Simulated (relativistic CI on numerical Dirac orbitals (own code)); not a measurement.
# One change at a time: Cm XXVIII

Base calculation: Dirac-Coulomb-Breit CI, KLI orbitals optimised for each configuration, model QED (radiative potential, 1s self-energy scaled to tabulated hydrogen-like ionisation energies), unscaled Slater integrals.

CI space (outside the closed core [Kr] 4d10): 4f14.5s2.5p6.5d, 4f14.5s2.5p6.5f, 4f14.5s2.5p5.5d2, 4f14.5s2.5p6.6s, 4f14.5s2.5p6.5g, 4f14.5s.5p6.5d2, 4f14.5s2.5p5.5d.5f, 4f14.5s2.5p6.6p, 4f14.5s2.5p5.5d.5g, 4f14.5s.5p6.5d.5f, 4f14.5s2.5p6.6d, 4f14.5s2.5p5.5d.6s, 4f14.5s.5p6.5d.5g, 4f14.5s2.5p6.6f, 4f14.5s2.5p6.7s, 4f14.5s2.5p5.5d.6p, 4f14.5s2.5p6.7p, 4f14.5s2.5p6.6g, 4f13.5s2.5p6.5d2, 4f14.5p6.5d3, 4f14.5p5.5d4, 4f14.5p5.5d3.5f, 4f14.5p6.5d.5f2, 4f14.5p6.5f3, 4f14.5p5.5d2.5f2, 4f14.5p6.5f2.6s, 4f14.5p6.5f2.5g, 4f14.5p5.5d.5f3, 4f14.5s.5p6.5f2, 4f14.5s.5p5.5f3. Double excitations out of closed p, d and f shells are left out; levels of such configurations are missing from the list, as are those of other unlisted configurations, and high levels can miss mixing partners. These lack a partner that the ground configuration has and come out too high: 4f14.5s2.5p5.5d.5g, 4f14.5s2.5p5.5d.6s, 4f14.5s2.5p5.5d.6p, 4f13.5s2.5p6.5d2, 4f14.5s2.5p6.6p.

Variants: (1) QED terms removed; (2) one mean potential for all configurations. Shifts of the energy above 4f14.5s2.5p6.5d 2D_3/2, in cm⁻¹, for the lowest level and the first level of each name with at least 55 % of one term (blank where a level changes its place among those of its configuration and J or its character, or is not in the variant):

```tsv
Level	Base	Δ(1)	Δ(2)
4f14.5s2.5p6.5d 2D_3/2	0	0	0
4f14.5s2.5p6.5d 2D_5/2	121504	-271	-24
4f14.5s2.5p5.5d2 4D°_1/2	894497	+1445	-779
4f14.5s2.5p5.5d2 4G°_9/2	1015285	+1211	-754
4f14.5s2.5p5.5d2 2H°_11/2	1037172	+1204	-764
4f14.5s2.5p5.5d2 2G°_9/2	1080822	+1200	-791
4f14.5s2.5p5.5d2 2F°_5/2	1118913	+910	-844
4f14.5s2.5p5.5d2 4G°_11/2	1137753	+959	-729
4f14.5s2.5p5.5d2 2P°_1/2	1175011	+1040	-763
4f14.5s2.5p6.5f 2F°_5/2	1340724	+244	-902
4f14.5s2.5p6.5f 2F°_7/2	1348714	+93	-898
4f14.5s2.5p6.6s 2S_1/2	1402221	-3745	-1266
4f14.5s2.5p6.6p 2P°_1/2	1685537	-789	-1113
4f14.5s2.5p6.6p 2P°_3/2	1977336	-1103	-1048
```

At this charge energies of transitions that change n are usually good to better than 1 %, and those within a shell (Δn = 0) to a few per cent.

Ionisation energy from the two ground configurations alone: base 755.037 eV. The NIST ASD value (theoretical) is 755 eV.

LS names give the leading component of a level, which can be under half, so a name can repeat, a term be missing and a line seem to break the LS rules.

Cost: 3 timed runs behind this took 8.6 to 9.9 s of wall time each, on one thread of Intel Xeon 6975P-C (Granite Rapids). The hosts were shared, so the times are rough.
